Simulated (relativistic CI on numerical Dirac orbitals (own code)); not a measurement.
**Radial parameters of Am¹³⁺**

These numbers are calculated, not measured: Dirac-Coulomb-Breit CI, separate exchange-only KLI orbitals for each configuration, model QED (radiative potential, 1s self-energy scaled to tabulated hydrogen-like ionisation energies), unscaled Slater integrals (own radial code, finite nucleus).

Slater integrals F^k, G^k are unscaled and averaged over j, outside the closed core [Xe] 4f14 5d10; ζ comes from projecting the Hamiltonian with its Breit term on Σ l·s of the shell.

- 6s2.6p2: F^2(6p,6p) = 79266, ζ(6p) = 105680 cm⁻¹; <r>(6p) = 1.357, <r^2>(6p) = 2.045 (bohr units).
- 6s2.5f2: F^2(5f,5f) = 104430, F^4(5f,5f) = 70150, F^6(5f,5f) = 52266, ζ(5f) = 3579.3 cm⁻¹; <r>(5f) = 0.9861, <r^2>(5f) = 1.111 (bohr units).
- 6s.6p3: F^2(6p,6p) = 79335, G^1(6s,6p) = 97982, ζ(6p) = 104710 cm⁻¹; <r>(6s) = 1.207, <r^2>(6s) = 1.615, <r>(6p) = 1.356, <r^2>(6p) = 2.041 (bohr units).

Averages of the first 10 configurations, taken without configuration mixing, which lowers the lowest level and can move excited configurations by several eV; other configurations of the list can lie among them:

```json
{"Configuration": "6s2.6p2", "Parity": "even", "States": "15", "Average energy above the lowest level (eV)": "26.6"}
{"Configuration": "6s2.5f2", "Parity": "even", "States": "91", "Average energy above the lowest level (eV)": "25.3"}
{"Configuration": "6s.6p3", "Parity": "odd", "States": "40", "Average energy above the lowest level (eV)": "65.9"}
{"Configuration": "6s2.6p.6d", "Parity": "odd", "States": "60", "Average energy above the lowest level (eV)": "74.2"}
{"Configuration": "6s.6p.5f2", "Parity": "odd", "States": "1092", "Average energy above the lowest level (eV)": "61.0"}
{"Configuration": "6p2.5f2", "Parity": "even", "States": "1365", "Average energy above the lowest level (eV)": "100.2"}
{"Configuration": "6p4", "Parity": "even", "States": "15", "Average energy above the lowest level (eV)": "108.7"}
{"Configuration": "6s2.5f.6d", "Parity": "odd", "States": "140", "Average energy above the lowest level (eV)": "72.3"}
{"Configuration": "6s.6p2.5f", "Parity": "odd", "States": "420", "Average energy above the lowest level (eV)": "62.7"}
{"Configuration": "6s2.6d2", "Parity": "even", "States": "45", "Average energy above the lowest level (eV)": "122.8"}
```

Time and hardware: the run behind this took 1.4 s (wall time) on one thread (processor not recorded).
